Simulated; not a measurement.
An input meant for WN(NMe2)3 (C₆H₁₈N₄W) (charge 0, singlet).

```yaml
crystal:
  periodic: [false, false, false]
  atoms:
    - {symbol: W, position_ang: [-0.092303, 0.060163, 0.654751]}
    - {symbol: N, position_ang: [-0.321254, 0.209019, 2.321828]}
    - {symbol: N, position_ang: [1.876755, -0.047332, 0.436297]}
    - {symbol: C, position_ang: [2.449105, -0.178066, -0.893681]}
    - {symbol: C, position_ang: [2.892104, -0.013881, 1.476113]}
    - {symbol: H, position_ang: [3.129639, 0.673449, -1.135929]}
    - {symbol: H, position_ang: [1.662505, -0.199901, -1.678432]}
    - {symbol: H, position_ang: [3.043046, -1.117909, -0.998180]}
    - {symbol: H, position_ang: [2.418082, 0.088180, 2.468909]}
    - {symbol: H, position_ang: [3.507417, -0.945858, 1.470400]}
    - {symbol: H, position_ang: [3.594493, 0.841573, 1.327907]}
    - {symbol: N, position_ang: [-0.900520, 1.704159, -0.108014]}
    - {symbol: C, position_ang: [-0.890024, 1.912211, -1.546818]}
    - {symbol: C, position_ang: [-1.537941, 2.798503, 0.605512]}
    - {symbol: H, position_ang: [-1.923867, 2.007821, -1.957870]}
    - {symbol: H, position_ang: [-0.404657, 1.066590, -2.080034]}
    - {symbol: H, position_ang: [-0.334196, 2.839215, -1.827248]}
    - {symbol: H, position_ang: [-1.526978, 2.602805, 1.692848]}
    - {symbol: H, position_ang: [-1.013909, 3.765833, 0.413502]}
    - {symbol: H, position_ang: [-2.597592, 2.931326, 0.278855]}
    - {symbol: N, position_ang: [-1.048438, -1.610276, 0.172267]}
    - {symbol: C, position_ang: [-1.778274, -2.506256, 1.054309]}
    - {symbol: C, position_ang: [-1.063689, -2.059003, -1.210438]}
    - {symbol: H, position_ang: [-2.848188, -2.594363, 0.746564]}
    - {symbol: H, position_ang: [-1.741013, -2.132767, 2.093326]}
    - {symbol: H, position_ang: [-1.346300, -3.535759, 1.031338]}
    - {symbol: H, position_ang: [-0.500485, -1.366623, -1.873108]}
    - {symbol: H, position_ang: [-0.599955, -3.068749, -1.322464]}
    - {symbol: H, position_ang: [-2.103563, -2.124125, -1.612520]}
basis:
  gaussian: {orbitals: def2-TZVP, final_grid: {core_spheres: 1, valence_spheres: 1, degree: 3}}
hamiltonian: {xc: {name: PBE}}
```

```sh
$ dft run in.yaml --threads 2 --pin off --events-out ev --progress --plain --max-ram 20480MiB --backend cuda --devices 0, --max-vram 18GiB
```

Shortened log:

```
Functional definition: PBE
2816 factors; their error is unknown
mean field evaluation 1: about -14243.4640 eV, gradient 1.5e2 eV
mean field evaluation 2: about -13955.3572 eV, gradient 3.6e2 eV
mean field evaluation 4: about -14272.6534 eV, gradient 1.0e2 eV
mean field evaluation 8: about -14293.7066 eV, gradient 7.0e0 eV
mean field evaluation 16: about -14628.1058 eV, gradient 1.1e2 eV
mean field evaluation 32: about -14830.7205 eV, gradient 3.6e0 eV
a density is far from that of the atoms, so the factors are made again for it
5004 factors; integrals over basis functions are off by at most 1.5e-4 eV
mean field evaluation 64: about -13857.6944 eV, gradient 2.8e2 eV
mean field evaluation 96: about -14830.7289 eV, gradient 2.6e-5 eV
mean field -14830.72890270 eV, -545.0192345452 hartree, gradient 1.3e-5 eV, S^2 0.000000; 0 other end points of the search recorded, 0 dependent functions left out
reference -14830.72913032 eV, -545.0192429100 hartree; 48, 48 occupied and 410, 410 virtual orbitals, 5004 factors
Total energy: -14830.72913032 eV, -545.0192429100 hartree
```

In this input the integration grid is far too coarse. The calculation finished and met its thresholds. The result belongs to that input, not to the species as meant.

In the def2 sets W takes a core potential; there is no spin–orbit coupling. The restricted singlet is unstable towards broken spin symmetry in Hartree–Fock (as tested in another run); at RKS PBE/def2-TZVP this wasn't settled.

Time and hardware: the calculation behind this (29 atoms in its input) needed 30 s (wall time) on one NVIDIA H100 GPU, with 2 threads of AMD EPYC 7R13. The host and GPU were shared, so the time is rough. The program was a development build.
